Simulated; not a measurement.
Values are calculated unless marked as measured or tabulated.
Rb3+, 34 electrons, occupied as [Ar] 3d10 4s2 4p4.

Level of theory: Dirac Kohn-Sham, LDA (Slater exchange, Perdew-Wang correlation), spin-unpolarised, spherical densities, point nucleus; open shells fill j = l - 1/2 first (a radial shooting solver on a logarithmic mesh with Libxc functionals).

Energy parts (eV):
part                       energy
total                  -80961.186
kinetic                 83245.594
electron-nucleus      -194413.478
Hartree                 32822.551
exchange-correlation    -2615.852

Orbitals (lengths in bohr, moments of r in powers of bohr; <r^-3> diverges for s and p1/2; r(90%) holds 90 % of the orbital's charge):
\begin{tabular}{lrrrrrr}
orbital & occ. & eigenvalue (eV) & <r^2> & <r^-3> & <r^4> & r(90%) \\ \hline
1s1/2 & 2 & -15040.69 & 0.002192 & - & 0.00001239 & 0.0722 \\
2s1/2 & 2 & -2040.325 & 0.03733 & - & 0.002409 & 0.275 \\
2p1/2 & 2 & -1855.536 & 0.02850 & - & 0.001636 & 0.249 \\
2p3/2 & 4 & -1794.855 & 0.02992 & 1564 & 0.001786 & 0.255 \\
3s1/2 & 2 & -332.3553 & 0.3003 & - & 0.1422 & 0.760 \\
3p1/2 & 2 & -266.1059 & 0.3065 & - & 0.1573 & 0.780 \\
3p3/2 & 4 & -256.9542 & 0.3190 & 238.2 & 0.1702 & 0.795 \\
3d3/2 & 4 & -140.5201 & 0.3336 & 31.88 & 0.2301 & 0.851 \\
3d5/2 & 6 & -138.9618 & 0.3383 & 30.71 & 0.2364 & 0.856 \\
4s1/2 & 2 & -64.1350 & 2.187 & - & 7.234 & 2.03 \\
4p1/2 & 2 & -47.6030 & 2.750 & - & 11.80 & 2.30 \\
4p3/2 & 2 & -46.5035 & 2.848 & 28.78 & 12.63 & 2.34 \\
\end{tabular}

The highest occupied level is 4p3/2 at -46.504 eV. Summed over all electrons, <r^2> = 21.68 bohr^2, which gives a Langevin (diamagnetic) susceptibility term of -17.2 x 10^-6 cm^3/mol. The density falls to 0.001 e/bohr^3 at r = 3.21 bohr.

The calculation behind this took 0.14 s on one thread (processor not recorded).
